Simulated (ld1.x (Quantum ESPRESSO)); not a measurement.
LDA (PZ) PAW dataset for platinum (Pt), scalar-relativistic all-electron reference.

Input for ld1.x (Quantum ESPRESSO) 7.5:

```
&input
   title='Pt', zed=78., rel=1, dft='PZ', iswitch=3,
   config='[Xe] 4f14 5d9 6s0 6p0',
   nld=4, rlderiv=1.70, eminld=-10.0, emaxld=5.0, deld=0.04
 /
 &inputp
   pseudotype=3, lpaw=.true., tm=.true., lloc=-1, rcloc=1.15,
   nlcc=.true., new_core_ps=.true.,
   which_augfun='BESSEL', rmatch_augfun=0.45,
   file_pseudopw='Pt.UPF', file_wfcaegen='ae.wfc', file_wfcncgen='nc.wfc', file_beta='beta', file_chi='chi', file_wfcusgen='us.wfc'
 /
8
5S  1  0   2.00   0.00  1.20  1.30  0.0
6S  2  0   0.00   0.00  1.20  1.30  0.0
5P  2  1   6.00   0.00  1.45  1.45  0.0
6P  3  1   0.00   0.00  1.45  1.45  0.0
5D  3  2   9.00   0.00  1.35  1.55  0.0
5D  3  2   0.00   0.25  1.35  1.55  0.0
4F  4  3  14.00   0.00  0.40  0.45  0.0
4F  4  3   0.00  -4.25  0.40  0.45  0.0
 &test
   configts(1)='4f14 5s2 5p6 5d9 6s0 6p0'
 /
```

Command:

```bash
ld1.x < Pt.in > Pt.out
```

The program printed (shortened: banner, matrices, multipoles, cross overlaps and the repeated all-electron block are left out):

```
[... start of the log left out ...]
     s(3D/3D) =  1.000000  <r> =   0.1705  <r2> =    0.0340  r(max) =   0.1396
     s(5S/5S) =  1.000000  <r> =   0.9516  <r2> =    1.0170  r(max) =   0.8657
     s(5P/5P) =  1.000000  <r> =   1.1041  <r2> =    1.3813  r(max) =   0.9810
     s(4D/4D) =  1.000000  <r> =   0.4685  <r2> =    0.2538  r(max) =   0.4193
     s(4F/4F) =  1.000000  <r> =   0.5162  <r2> =    0.3248  r(max) =   0.3842
     s(5D/5D) =  1.000000  <r> =   1.6474  <r2> =    3.2388  r(max) =   1.2596
     s(6S/6S) =  1.000000  <r> =   2.6791  <r2> =    8.1183  r(max) =   2.2951
     s(6P/6P) =  1.000000  <r> =   3.6218  <r2> =   14.9549  r(max) =   3.0216

     ------------------------ End of All-electron run ------------------------

     --------------------- Generating PAW atomic setup --------------------

      Generating local potential from pseudized AE potential:
      Matching radius rcloc =   1.1500

      Local pseudo, rcloc= 1.154 Estimated cut-off energy=    18.72 Ry

      Computing core charge for nlcc:

       r > 0.27 : true rho core
      Core charge pseudized with two Bessel functions
      Integrated core pseudo-charge :  33.62
      Wfc-us  5S rcutus= 1.308  Estimated cut-off energy=    31.07 Ry
      Wfc-us  6S rcutus= 1.308  Estimated cut-off energy=    58.14 Ry
      Wfc-us  5D rcutus= 1.558  Estimated cut-off energy=    46.85 Ry
      Wfc-us  5D rcutus= 1.558  Estimated cut-off energy=    50.86 Ry
      Wfc-us  4F rcutus= 0.446  Estimated cut-off energy=   771.94 Ry
      Wfc-us  4F rcutus= 0.446  Estimated cut-off energy=   775.89 Ry

 %%%%%%%%%%%%%%%%%%%%%%%%%%%%%%%%%%%%%%%%%%%%%%%%%%%%%%%%%%%%%%%%%%%%%%%%%%%%%%
     Error in routine invmat (3):
     error in DGETRF
 %%%%%%%%%%%%%%%%%%%%%%%%%%%%%%%%%%%%%%%%%%%%%%%%%%%%%%%%%%%%%%%%%%%%%%%%%%%%%%

     stopping ...
```

The run stopped because a PAW channel has rcut = rcutus, so it is not pseudised and its block of the matrix B = ⟨φ|χ⟩ is zero.

The run took about 0.17 s on one core of a shared server CPU.
